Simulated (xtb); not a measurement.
xtb was given this input:
```
$ xtb mol.xyz --gfn 2 --chrg -1 --opt vtight --json

# file mol.xyz
3

O      1.12182375    -0.24843735    -0.02552532
N      0.02527351     0.47538970    -0.01261821
O     -1.11064037    -0.23311471    -0.03569424
```

Problem. What does this run give for the total energy at the end of the optimisation, HOMO-LUMO gap?

Solution. 
The total energy at the end of the optimisation is -11.1508 Eh. The HOMO-LUMO gap is 1.81 eV.
